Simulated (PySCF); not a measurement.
Predicted microwave data (PBE0-D3(BJ)/def2-SVP geometry optimisation, gas phase in PySCF 2.14.0) for one isomer of C7H8OS:

- Rotational constants: A = 3183, B = 809.8, C = 648.3 MHz
- Dipole components: |μa| = 2.19 D, |μb| = 0.07 D, |μc| = 0.00 D
- Inertial defect: -3.25 u·Å²
- κ: -0.87

Problem. Which candidate fits, each taken in the one conformer that was computed?
A. `[CH3:1][O:2][c:3]1[cH:4][cH:5][cH:6][c:7]([SH:8])[cH:9]1` with C1–O2–C3–C4 0°, C6–C7–S8–H 180° (3-methoxybenzenethiol)
B. `[CH3:1][O:2][c:3]1[cH:4][cH:5][c:6]([SH:7])[cH:8][cH:9]1` with C1–O2–C3–C4 180°, C5–C6–S7–H 180° (4-methoxybenzenethiol)
C. `[cH:1]1[cH:2][s:3][c:4]([CH:5]2[CH2:6][O:7][CH2:8]2)[cH:9]1` with S3–C4–C5–C6 -132°
D. `[CH3:1][C:2](=[O:3])[c:4]1[s:5][cH:6][cH:7][c:8]1[CH3:9]` with C1–C2–C4–S5 0° (2-acetyl-3-methylthiophene)
E. `[CH3:1][S@:2](=[O:3])[c:4]1[cH:5][cH:6][cH:7][cH:8][cH:9]1` with C1–S2–C4–C5 -79°

Solution. A. It is COc1cccc(S)c1, an asymmetric top, point group Cs. The candidates at the same level (rigid rotor, commonest isotopes):

```csv
SMILES,A (MHz),B (MHz),C (MHz),μa (D),μb (D),μc (D),Δ (u·Å²),point group,rotor
COc1ccc(S)cc1,4828,691.3,607.0,1.57,1.93,0.00,-3.25,Cs,near-prolate asymmetric top
CC(=O)c1sccc1C,2005,1417,838.7,2.25,1.17,0.00,-6.26,Cs,asymmetric top
c1csc(C2COC2)c1,3559,876.2,782.3,1.35,0.45,0.00,-72.70,Cs,near-prolate asymmetric top
COc1cccc(S)c1,3183,809.8,648.3,2.19,0.07,0.00,-3.25,Cs,asymmetric top
C[S@](=O)c1ccccc1,3120,962.3,820.3,2.24,2.94,1.16,-71.04,C1,asymmetric top
```

`CC(=O)c1sccc1C` has B 75 % too high; `COc1ccc(S)cc1` has A 52 % too high; `C[S@](=O)c1ccccc1` has C 27 % too high; `c1csc(C2COC2)c1` has C 21 % too high. In the right answer the mirror of this Cs structure is the ab plane, so μc vanishes by symmetry (the 0.01 D computed is a residue). No structure here is proved a minimum.

Cost: 5 timed runs behind this (PBE0-D3(BJ)/def2-SVP geometry optimisation; inputs of 17 atoms) took 55 s to 3.5 min of wall time each (median 61 s), on one thread of various AMD EPYC, Arm Neoverse and Intel Xeon processors (where recorded). Some hosts were shared with other jobs.
